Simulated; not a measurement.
Reactions of C₂H₈OSi₂, SMILES `O[Si]1([SiH3])CC1`.

Program: an electronic-structure code. Geometries: PBE0-D4/def2-TZVP. ΔE: electronic, gas phase. CCSD(T)/CBS adds triple-zeta CCSD(T) − MP2 to the extrapolated MP2 energy (def2 sets, frozen cores). This one scheme is used for every species, atoms too. Functionals use def2-TZVPP. Open shells (•) are unrestricted, without spin–orbit coupling. Spin–orbit coupling would lower the free atoms: a little for C, O, Si. For Br outer-core shells are correlated without core-valence functions, so the limit isn't a true one: a few kJ/mol of doubt a bond, and 10 to 20 or more in all where bonds break to atoms. Scalar relativity is left out up to krypton. Each species was taken in one conformer, which may not be the lowest.

```tsv
reaction	r2SCAN-D4 (kcal/mol)	CCSD/CBS(def2) (kcal/mol)	HF/CBS(def2) (kcal/mol)
`O[Si]1([SiH3])CC1` → 2 C• + 8 H• + O• + 2 Si•	1118.5	1101.5	823.7
`O[Si]1([SiH3])CC1` + H₂ → `[SiH3][SiH]1CC1` + H₂O	14.8	13.1	13.6
`O[Si]1([SiH3])CC1` → `C=C[SiH2]O[SiH3]`	-28.9	-35.6	-48.4
`O[Si]1([SiH3])CC1` → `O[SiH2]/C=C/[SiH3]`	-4.4	-9.2	-17.4
`O[Si]1([SiH3])CC1` → `O[Si@H]1C[C@@H]1[SiH3]`	-0.9	-2.7	-3.8
`O[Si]1([SiH3])CC1` → `C1C[SiH2][SiH2]O1`	-9.4	-10.8	-13.6
`O[Si]1([SiH3])CC1` + HBr → `O[Si]1(Br)CC1` + SiH₄	-22.1	-23.1	-26.2
`O[Si]1([SiH3])CC1` → `C=C[SiH2][SiH2]O`	-2.1	-6.3	-13.0
`O[Si]1([SiH3])CC1` → `C=CO[SiH2][SiH3]`	10.7	9.0	-0.4
`O[Si]1([SiH3])CC1` + NH₃ → `N[Si]1(O)CC1` + SiH₄	-11.9	-13.4	-17.9
```

(1) Give the CCSD(T)/CBS values in the same order. (An estimate is asked.)

Largest T1 diagnostic: 0.013, for `C=CO[SiH2][SiH3]`.

Results:

(1) The calculation gave: 1116.2, 13.4, -34.2, -8.7, -2.6, -10.5, -22.7, -5.8, 9.5, -12.7 kcal/mol.

Wall times of runs on species here (2 to 13 atoms): PBE0-D4/def2-TZVPP single point (15 runs), 0.05 to 4.8 s each; r2SCAN-D4/def2-TZVPP single point (15 runs), 0.2 to 8 s each; PBE0-D4/def2-TZVP relaxation (15 runs), 0.15 s to 1.7 min each; PBE0-D4/def2-TZVP vibrational analysis (10 runs), 0.15 s to 3.8 min each; CCSD(T)/def2-TZVPP single point (15 runs), 0.1 s to 4.9 min each. They ran on 2 to 4 threads of various AMD EPYC, Arm Neoverse and Intel Xeon processors (where recorded). Some hosts were shared with other jobs. The program was a development build.
